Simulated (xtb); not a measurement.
Input for xtb:
```
$ xtb mol.xyz --gfn 2 --alpb ether --json

# file mol.xyz
11

Si     1.46950070     0.67524300    -0.00431472
C      0.24995850    -0.77336248    -0.14074454
Si    -1.58286457    -0.32449931     0.06814671
H      2.83970087     0.18299439    -0.18517777
H      1.18101404     1.66895244    -1.04054280
H      1.35867644     1.29737643     1.31671504
H      0.51380546    -1.52489859     0.60468436
H      0.38453397    -1.25453083    -1.11051382
H     -1.98252766     0.63279647    -0.96544211
H     -1.80486526     0.26122046     1.39181573
H     -2.40299462    -1.53414758    -0.06071914
```

Q: Give the HOMO-LUMO gap at the level GFN2-xTB with ALPB(ether) in xtb.

A: 5.57 eV

Q: Estimate the dipole moment that GFN2-xTB with ALPB(ether) returns for this input.

A: 0.45 D

Q: Estimate the partial charges in atom order that GFN2-xTB with ALPB(ether) returns for this input.

A: Si1 0.46, C2 -0.25, Si3 0.46, H4 -0.12, H5 -0.12, H6 -0.12, H7 0.02, H8 0.02, H9 -0.12, H10 -0.12, H11 -0.12

Q: Predict the total energy from GFN2-xTB with ALPB(ether).

A: -9.6694 Eh
